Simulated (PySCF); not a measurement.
OSc, doublet, geometry from GFN2-xTB (such geometries of metal compounds can be far from the true shape). Base run: BLYP/cc-pVDZ in PySCF.

Here is a job for PySCF.
```python
from pyscf import gto, scf, dft

mol = gto.Mole()
mol.atom = '''
    Sc   -0.000000   -0.000000   -0.482432
    O     0.000000    0.000000    1.266384
'''
mol.basis = 'cc-pvdz'
mol.charge = 0
mol.spin = 1
mol.verbose = 4
mol.build()

mf = dft.UKS(mol)
mf.xc = 'blyp'
mf.kernel()
mf.analyze()
```

The base run was repeated with changes; each row names its change, and settings that it needs were set with it.

| change | ΔE vs base (kcal/mol) | <S^2> | SCF cycles | outcome |
|---|---|---|---|---|
| base | 0.000 | 0.751 | 12 | converged |
| charge = 1; multiplicity = 3 | 226.5 | 2.002 | 46 | converged |
| charge = -1; multiplicity = 1 | -25.92 | 0.000 | 14 | converged |
| charge = 2; multiplicity = 2; reference = restricted open-shell | - | - | 50 | not converged |
| charge = 0; multiplicity = 4 | 87.3 | 3.752 | 26 | converged |
| charge = 1; multiplicity = 1 | 150.7 | 0.000 | 12 | converged |
| charge = 0; multiplicity = 4; reference = restricted open-shell | - | - | 50 | not converged |
| charge = 2; multiplicity = 2 | 545.6 | 0.757 | 10 | converged |
| reference = restricted open-shell | 0.067 | 0.750 | 14 | converged |
| charge = 0; multiplicity = 6 | 257.9 | 8.753 | 19 | converged |

Open shells are given as the SCF converged; they aren't shown to be the lowest states, and a large step between rows can be another state.

All states are at the same geometry, so the differences are vertical. Another spin state of an ion may lie lower. Anions depend strongly on diffuse functions, and one that lies above the neutral species isn't bound at this level. A row whose <S^2> is well above S(S+1) is a mixture of spin states.
